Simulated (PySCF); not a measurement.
A PySCF script (with the pyscf-properties extension) for the NMR shieldings of `C=C(C)CC(=C)[B@@H-]([PH3+])Br`, C6H13BBrP, on a GFN2-xTB geometry:

```python
import basis_set_exchange as bse
import numpy as np
from pyscf import gto, dft
from pyscf.prop import nmr

atoms = """
C    -1.770160    1.525257    0.306857
C    -1.387713    0.256474    0.315738
C    -1.147103   -0.507011    1.582956
C    -1.137634   -0.520225   -0.947216
C     0.335326   -0.847568   -1.084098
C     0.728983   -2.113750   -1.128932
B     1.303273    0.420954   -1.161221
P     1.653140    1.138863    0.613068
Br    3.246764   -0.007191   -1.444802
H    -1.952090    2.073521    1.217433
H    -1.952240    2.057368   -0.611297
H    -0.138412   -0.930433    1.582810
H    -1.269957    0.123811    2.460509
H    -1.845266   -1.340712    1.654519
H    -1.721120   -1.444509   -0.930695
H    -1.451555    0.072450   -1.809415
H     0.029915   -2.935780   -1.084047
H     1.764593   -2.392761   -1.239658
H     0.958368    1.301530   -1.878488
H     2.301431    0.245372    1.439628
H     2.627869    2.118376    0.589973
H     0.813178    1.725349    1.555529
"""
names = dict.fromkeys(["C", "B", "P", "Br", "H"], "pcSseg-1")
basis = {el: gto.basis.parse(bse.get_basis(n, elements=[el], fmt="nwchem")) for el, n in names.items()}
mol = gto.M(atom=atoms, basis=basis, charge=0, verbose=0)
mf = dft.RKS(mol, xc="PBE0")
mf.grids.level = 2
mf.grids.alignment = dft.numint.BLKSIZE   # the property module wants whole blocks of grid points
mf.conv_tol = 1e-9
mf.kernel()

calc = nmr.RKS(mf)   # GIAO
C = mf.mo_coeff
Co = C[:, mf.mo_occ > 0]
resp = mf.gen_response(singlet=True, hermi=2)
def vind(x):   # induced exchange potential for any number of trial vectors
    d = np.einsum("pi,xij,qj->xpq", C, 2 * x.reshape(-1, C.shape[1], Co.shape[1]), Co, optimize=True)
    return np.einsum("xpq,pi,qj->xij", resp(d - d.transpose(0, 2, 1)), C, Co, optimize=True).ravel()
mo1, _ = nmr.rhf.solve_mo1(calc, with_cphf=vind)
sigma = calc.kernel(mo1)
for i, s in enumerate(sigma):   # ppm
    w = np.linalg.eigvalsh((s + s.T) / 2)
    print("%2d %-2s iso %8.1f  s11 %8.1f  s22 %8.1f  s33 %8.1f" % (i, mol.atom_pure_symbol(i), w.mean(), *w))
```

Problem. What does it print?

Solution. 
```
 0 C  iso     65.7  s11    -36.2  s22     90.4  s33    142.8
 1 C  iso     30.2  s11    -95.0  s22     20.5  s33    164.9
 2 C  iso    161.6  s11    146.5  s22    155.9  s33    182.4
 3 C  iso    131.9  s11    114.7  s22    134.6  s33    146.4
 4 C  iso     30.4  s11    -88.4  s22      8.3  s33    171.4
 5 C  iso     55.5  s11    -51.8  s22     69.4  s33    149.0
 6 B  iso    122.1  s11    101.1  s22    123.8  s33    141.3
 7 P  iso    473.7  s11    405.5  s22    453.8  s33    561.6
 8 Br iso   2630.7  s11   2405.6  s22   2598.7  s33   2887.7
 9 H  iso     26.7  s11     22.9  s22     25.9  s33     31.1
10 H  iso     26.3  s11     22.6  s22     25.5  s33     30.9
11 H  iso     29.9  s11     26.1  s22     30.6  s33     33.0
12 H  iso     30.2  s11     26.9  s22     28.3  s33     35.4
13 H  iso     29.9  s11     25.9  s22     27.4  s33     36.3
14 H  iso     28.8  s11     25.8  s22     27.6  s33     33.0
15 H  iso     28.3  s11     26.0  s22     26.9  s33     32.2
16 H  iso     25.9  s11     22.9  s22     25.2  s33     29.7
17 H  iso     25.7  s11     21.9  s22     23.8  s33     31.4
18 H  iso     28.2  s11     23.7  s22     28.2  s33     32.7
19 H  iso     28.0  s11     23.9  s22     27.4  s33     32.5
20 H  iso     27.5  s11     21.4  s22     26.4  s33     34.6
21 H  iso     26.9  s11     20.2  s22     25.5  s33     34.9
```

These numbers come from an equivalent density-fitted implementation of the same equations, which agrees with the script to about 0.01 ppm for H and up to a few tenths of a ppm for heavy atoms, so last digits may differ.

Relativistic effects, spin–orbit coupling among them, are left out; they matter for Br and for the light atoms bonded to it.

Size and cost of the density-fitted run: 249 basis functions, 2.2 min wall time on 1 thread of an Arm Neoverse N1, shared host; peak memory 1.1 GiB.
